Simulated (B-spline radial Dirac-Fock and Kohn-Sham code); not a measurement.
3d3/2 emission of U

System: the U atom, [Rn] 5f3 6d1 7s2.

The computed values come from a radial B-spline solver: independent-particle rates on relativistic LDA orbitals of the hole state (multipoles up to L = 3, Coulomb Auger matrix elements, transition energies from Dirac-Fock).

| line | multipole | energy (eV) | width (meV) | share (%) |
| --- | --- | --- | --- | --- |
| Mζ2 (M4-N2) | E1 | 2447.5 | 7.07 | 3.94 |
| M4-N3 | E1 | 2678.6 | 0.626 | 0.349 |
| Mβ (M4-N6) | E1 | 3338.9 | 167 | 92.8 |
| M4-O2 | E1 | 3469.1 | 1.63 | 0.908 |
| M4-O3 | E1 | 3523.0 | 0.145 | 0.0810 |
| M4-P2 | E1 | 3701.8 | 0.290 | 0.161 |
| M4-O6 | E1 | 3729.5 | 3.17 | 1.76 |

The listed lines hold 100.0 % of the radiative rate. The radiative width is 0.180 eV in the length form and 0.181 eV in the velocity form; the two differ because the transition energies are not eigenvalue differences of the potential that gave the orbitals.
